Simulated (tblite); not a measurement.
Parent: `[SiH3:1]/[CH:2]=[C:3](/[SiH3:4])[O:5][SiH3:6]` with C2–C3–O5–Si6 167°, C2H10OSi3.

Computed geometry: GFN2-xTB, gas phase. One conformer each, not checked by frequencies here.

```tsv
coordinate of the parent	value
Si1–C2	1.879 Å
C2=C3	1.337 Å
C3–Si4	1.892 Å
C3–O5	1.362 Å
O5–Si6	1.616 Å
Si1–C2–C3	120.2°
C2–C3–Si4	124.1°
C2–C3–O5	116.3°
Si4–C3–O5	119.6°
C3–O5–Si6	135.6°
```

Task: How does the shared frame change in `[SiH3:1]/[CH:2]=[C:3](/[SiH3:4])[O:5][SiH2:6][S:7][SiH3:8]` with C2–C3–O5–Si6 150°, C3–O5–Si6–S7 -58°, O5–Si6–S7–Si8 -169°, C2H12OSSi4? Atoms pair as Si1 = Si1, C2 = C2, C3 = C3, Si4 = Si4, O5 = O5, Si6 = Si6 (parent first).

Result: 
```csv
parent,relative,value in the relative,change
Si1–C2,Si1–C2,1.880 Å,+0.001
C2=C3,C2=C3,1.334 Å,-0.003
C3–Si4,C3–Si4,1.891 Å,-0.001
C3–O5,C3–O5,1.370 Å,+0.008
O5–Si6,O5–Si6,1.603 Å,-0.013
Si1–C2–C3,Si1–C2–C3,120.8°,+0.6
C2–C3–Si4,C2–C3–Si4,125.3°,+1.2
C2–C3–O5,C2–C3–O5,116.5°,+0.2
Si4–C3–O5,Si4–C3–O5,118.2°,-1.4
C3–O5–Si6,C3–O5–Si6,135.8°,+0.2
```

Of the parent's bonds, O5–Si6 changes most (-0.013 Å). Bonds of the relative outside the shared frame: Si6–S7 2.147, S7–Si8 2.141 Å.

Task: How does the shared frame change in `[SiH3:1]/[CH:2]=[C:3](/[SiH3:4])[O:5][SiH2:6][NH:7][SiH3:8]` with C2–C3–O5–Si6 -141°, C3–O5–Si6–N7 -62°, O5–Si6–N7–Si8 171°, C2H13NOSi4? Atoms pair as Si1 = Si1, C2 = C2, C3 = C3, Si4 = Si4, O5 = O5, Si6 = Si6 (parent first).

Result: 
```csv
parent,relative,value in the relative,change
Si1–C2,Si1–C2,1.878 Å,-0.001
C2=C3,C2=C3,1.336 Å,-0.001
C3–Si4,C3–Si4,1.892 Å,0.000
C3–O5,C3–O5,1.364 Å,+0.002
O5–Si6,O5–Si6,1.616 Å,0.000
Si1–C2–C3,Si1–C2–C3,119.9°,-0.3
C2–C3–Si4,C2–C3–Si4,124.6°,+0.5
C2–C3–O5,C2–C3–O5,116.6°,+0.3
Si4–C3–O5,Si4–C3–O5,118.8°,-0.8
C3–O5–Si6,C3–O5–Si6,134.7°,-0.9
```

No shared bond changes by more than 0.004 Å. Bonds of the relative outside the shared frame: Si6–N7 1.730, N7–Si8 1.731 Å.

Task: How does the shared frame change in `[O:1]=[CH:2][SiH2:3][O:4]/[C:5]([SiH3:6])=[CH:7]\[SiH3:8]` with O1–C2–Si3–O4 179°, C2–Si3–O4–C5 -179°, Si3–O4–C5–Si6 12°, C3H10O2Si3? Atoms pair as Si1 = Si8, C2 = C7, C3 = C5, Si4 = Si6, O5 = O4, Si6 = Si3 (parent first).

Result: 
```csv
parent,relative,value in the relative,change
Si1–C2,Si8–C7,1.882 Å,+0.003
C2=C3,C7=C5,1.336 Å,-0.001
C3–Si4,C5–Si6,1.891 Å,-0.001
C3–O5,C5–O4,1.368 Å,+0.006
O5–Si6,O4–Si3,1.612 Å,-0.004
Si1–C2–C3,Si8–C7–C5,120.4°,+0.2
C2–C3–Si4,C7–C5–Si6,124.8°,+0.7
C2–C3–O5,C7–C5–O4,116.0°,-0.3
Si4–C3–O5,Si6–C5–O4,119.2°,-0.4
C3–O5–Si6,C5–O4–Si3,135.4°,-0.2
```

Of the parent's bonds, C3–O5 changes most (+0.006 Å). Bonds of the relative outside the shared frame: O1=C2 1.204, C2–Si3 1.911 Å.

Run times: 4 timed runs behind this (GFN2-xTB geometry optimisation; inputs of 16 to 21 atoms) took 2.2 to 4.4 s of wall time each, on one thread of Arm Neoverse N1. The hosts were shared, so the times are rough.
